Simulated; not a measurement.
The numbers below are computed, except where a source is named.
Task: Coulomb parameter of the 5d shell of the tungsten ion W2+ in the model configuration [Xe] 4f14 5d2.5 6s1.5, as a second difference U = [E(n + 0.5) + E(n - 0.5) - 2 E(n)] / (0.5)^2 with all orbitals relaxed. "Bare": the charge of the atom changes with n. "Screened": the 6s shell takes up the change at fixed total charge, which measures U(5d,5d) + U(6s,6s) - 2 U(5d,6s). Code: a radial shooting solver on a logarithmic mesh with Libxc functionals. Model: scalar-relativistic Kohn-Sham, r2SCAN, spin-unpolarised, spherical densities, finite nucleus; meta-GGA in the generalised Kohn-Sham scheme; Fermi nuclear charge, rms radius 5.3658 fm. Estimate both.

Result: U(bare) = 11.085 eV, U(screened by 6s) = 0.626 eV, against the Slater integral F0(5d,5d) = 13.790 eV with frozen orbitals.

Timing: 5 timed runs behind this took 0.18 to 0.19 s of wall time each (median 0.19 s), on one thread (processor not recorded).
